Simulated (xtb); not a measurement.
C5H9O, charge +3, singlet, geometry from GFN2-xTB of the parent state (a state made from the parent by changing its charge); GFN0-xTB (xtb).

xtb was given this input:
```
$ xtb mol.xyz --gfn 0 --chrg 3 --uhf 0 --json

# file mol.xyz
15

O      1.98331428    -0.63990152    -0.02728142
C      0.78245456    -0.23407416    -0.00464625
C      0.31689025     1.12909171     0.26854165
C     -1.16730756     1.11833699    -0.12427967
C     -1.58915877    -0.33179118     0.12646995
C     -0.34204424    -1.13686668    -0.25687164
H      2.68935033     0.01943392     0.12315407
H      0.41019061     1.29208358     1.35221572
H      0.91336981     1.90936287    -0.20995171
H     -1.75480918     1.82761363     0.45161533
H     -1.27179405     1.36978737    -1.17969754
H     -1.82052009    -0.48585570     1.18041121
H     -2.46133190    -0.61574005    -0.45514328
H     -0.34313553    -1.35910584    -1.33335732
H     -0.23283981    -2.10654762     0.23372077
```

Output, abridged:

```
   ID    Z sym.   atoms
    1    8 O      1
    2    6 C      2-6
    3    1 H      7-15

           -------------------------------------------------
          |                Calculation Setup                |
           -------------------------------------------------

           -------------------------------------------------
          |                 G F N 0 - x T B                 |
           -------------------------------------------------

          ...................................................
          :                      SETUP                      :
          :.................................................:
          :  # basis functions                  42          :
          :  # atomic orbitals                  42          :
          :  # shells                           30          :
          :  # electrons                        32          :
          :  electronic temp.          300.0000000     K    :
          :  accuracy                    1.0000000          :
          :  -> integral cutoff          0.2500000E+02      :
          :  -> integral neglect         0.1000000E-07      :
          ...................................................

         :::::::::::::::::::::::::::::::::::::::::::::::::::::
         ::                     SUMMARY                     ::
         :::::::::::::::::::::::::::::::::::::::::::::::::::::
         :: total energy             -12.859888921583 Eh    ::
         :: gradient norm              0.276699792119 Eh/a0 ::
         :: HOMO-LUMO gap              0.495355525013 eV    ::
         ::.................................................::
         :: H0 energy                -17.857768229875 Eh    ::
         :: repulsion energy           0.261317053302 Eh    ::
         :: electrostat energy         4.749006329881 Eh    ::
         :: -> Gsolv                   0.000000000000 Eh    ::
         ::    -> Gsasa                0.000000000000 Eh    ::
         ::    -> Gshift               0.000000000000 Eh    ::
         :: dispersion energy         -0.002825057845 Eh    ::
         :: short-range corr.         -0.009619017046 Eh    ::
         :: add. restraining           0.000000000000 Eh    ::
         :: total charge               3.000000000000 e     ::
         :::::::::::::::::::::::::::::::::::::::::::::::::::::

           -------------------------------------------------
          |                Property Printout                |
[...]
    10   1 H        0.925     0.402     0.472     1.075
    11   1 H        0.925     0.378     0.518     1.125
    12   1 H        0.925     0.383     0.508     1.114
    13   1 H        0.925     0.406     0.465     1.066
    14   1 H        0.923     0.375     0.523     1.131
    15   1 H        0.924     0.410     0.458     1.058

 Mol. C6AA /au·bohr⁶  :       1288.200697
 Mol. C8AA /au·bohr⁸  :      31576.432028
 Mol. α(0) /au        :         53.112454

Wiberg/Mayer (AO) data.
largest (>0.10) Wiberg bond orders for each atom

 ---------------------------------------------------------------------------
     #   Z sym  total        # sym  WBO       # sym  WBO       # sym  WBO
 ---------------------------------------------------------------------------
     1   8 O    3.443 --     2 C    2.019     7 H    0.884     3 C    0.256
                             6 C    0.111
     2   6 C    3.719 --     1 O    2.019     6 C    0.914     3 C    0.665
     3   6 C    3.830 --     9 H    0.959     4 C    0.953     8 H    0.931
                             2 C    0.665     1 O    0.256
     4   6 C    3.983 --     5 C    1.013    11 H    0.978     3 C    0.953
                            10 H    0.951
     5   6 C    3.988 --     4 C    1.013     6 C    1.005    12 H    0.977
                            13 H    0.971
     6   6 C    3.969 --     5 C    1.005    15 H    0.952    14 H    0.934
                             2 C    0.914     1 O    0.111
     7   1 H    0.946 --     1 O    0.884
     8   1 H    0.987 --     3 C    0.931
     9   1 H    0.986 --     3 C    0.959
    10   1 H    0.986 --     4 C    0.951
    11   1 H    0.983 --     4 C    0.978
    12   1 H    0.983 --     5 C    0.977
    13   1 H    0.986 --     5 C    0.971
    14   1 H    0.988 --     6 C    0.934
    15   1 H    0.988 --     6 C    0.952
 ---------------------------------------------------------------------------

Topologies differ in total number of bonds
Writing topology from bond orders to xtbtopo.mol

 dipole moment from electron density (au)
     X       Y       Z
   7.2143  -1.1613   0.1343  total (Debye):   18.576

           -------------------------------------------------
          | TOTAL ENERGY              -12.859888921583 Eh   |
          | GRADIENT NORM               0.276699792119 Eh/α |
          | HOMO-LUMO GAP               0.495355525013 eV   |
           -------------------------------------------------

normal termination of xtb
```
